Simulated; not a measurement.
All-electron atom: Cl2+ in [Ne] 3s1.75 3p3 4s0.25 (fractional occupations, a model configuration).

Method: non-relativistic Kohn-Sham, PBEsol, spin-unpolarised, spherical densities, point nucleus; computed with a radial shooting solver on a logarithmic mesh with Libxc functionals.

Energy parts (hartree):
total: -457.53245
kinetic: 456.95578
electron-nucleus: -1074.07313
Hartree: 185.96692
exchange-correlation: -26.38202

Orbitals (lengths in bohr, moments of r in powers of bohr; r(max) is where P^2 peaks):
1s: occ. 2; eigenvalue (hartree) -101.6914; <r> 0.09151; r(max) 0.05997; <1/r> 16.53
2s: occ. 2; eigenvalue (hartree) -10.31379; <r> 0.4464; r(max) 0.3639; <1/r> 3.285
2p: occ. 6; eigenvalue (hartree) -8.14516; <r> 0.4071; r(max) 0.3021; <1/r> 3.201
3s: occ. 1.75; eigenvalue (hartree) -1.69885; <r> 1.437; r(max) 1.248; <1/r> 0.9619
3p: occ. 3; eigenvalue (hartree) -1.21743; <r> 1.584; r(max) 1.340; <1/r> 0.8550
4s: occ. 0.25; eigenvalue (hartree) -0.48147; <r> 3.732; r(max) 3.404; <1/r> 0.3589

The highest occupied level is 4s at -13.102 eV. Summed over all electrons, <r^2> = 18.58 bohr^2, which gives a Langevin (diamagnetic) susceptibility term of -14.7 x 10^-6 cm^3/mol. Virial ratio -V/T = 2.00126. The electron density at the nucleus is 3217 e/bohr^3.

Time and hardware: the run behind this needed 0.06 s on one thread (processor not recorded).
